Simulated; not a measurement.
Reactions of ClH3S2Si (`SS[SiH2]Cl`).

Isolated molecules relaxed with PBE0-D4/def2-TZVP; ΔE leaves out vibrations. CCSD(T)/CBS is the MP2 limit (def2-TZVPP, def2-QZVPP) plus CCSD(T) − MP2 in def2-TZVPP, frozen cores. This one scheme is used for every species. DFT in def2-TZVPP. B3LYP here is the variant with VWN-RPA as its local correlation; programs differ in this. One conformer a species, not always the lowest.

| reaction | CCSD(T)/CBS(def2) (kJ/mol) |
| --- | --- |
| `SS[SiH2]Cl` + `CNC(C)C` → `CC(C)N(C)[SiH2]Cl` + `SS` | -4 |
| `SS[SiH2]Cl` → `SS` + `[SiH]Cl` | 260 |
| `SS[SiH2]Cl` + H₂O → `O[SiH2]SS` + HCl | 3 |
| `SS[SiH2]Cl` + CH₃SH → `SC[SiH2]SS` + HCl | ? |

Problem. Fill in the missing values. (Best estimate.)

Solution. The program gave: `SS[SiH2]Cl` + CH₃SH → `SC[SiH2]SS` + HCl: +103.4 kJ/mol.

Largest T1 diagnostic: 0.013, for `[SiH]Cl`.

Wall-clock times of runs on species here: MP2/def2-QZVPP single point (5 runs), 3.8 to 34 s each. They ran on 2 to 4 threads of AMD EPYC 7R43 or Intel Xeon 6975P-C (where recorded), plus one NVIDIA H100 GPU for one of the runs. Some shared hosts and GPUs; development build.
